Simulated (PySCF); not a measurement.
C6H6O, SMILES C#CCC1=COC1. Geometry: B3LYP-D3(BJ)/def2-SVP. This is a generated structure with no PubChem entry under its InChIKey; it may be hypothetical. Other conformers were not sampled.

Question: Give the equilibrium geometry at B3LYP-D3(BJ)/def2-SVP (PySCF confirms it by a frequency run) as Cartesian coordinates in Å. (The exact figures need the calculation; the answer reports its results.)

Answer: One answer among several that fit: 
```xyz
13

C      2.3585    -0.9568    -1.6085
C      1.6284    -1.0177    -0.6443
C      0.7153    -1.0816     0.5032
C     -0.3307    -0.0170     0.4787
C     -0.7783     0.9735     1.2708
O     -1.7646     1.4786     0.4442
C     -1.3683     0.4457    -0.5216
H      3.0124    -0.9032    -2.4580
H      1.2925    -0.9975     1.4399
H      0.2487    -2.0854     0.5238
H     -0.5830     1.4101     2.2530
H     -2.2098    -0.2334    -0.7319
H     -0.9937     0.9035    -1.4501
```
Charge 0, spin multiplicity 1.
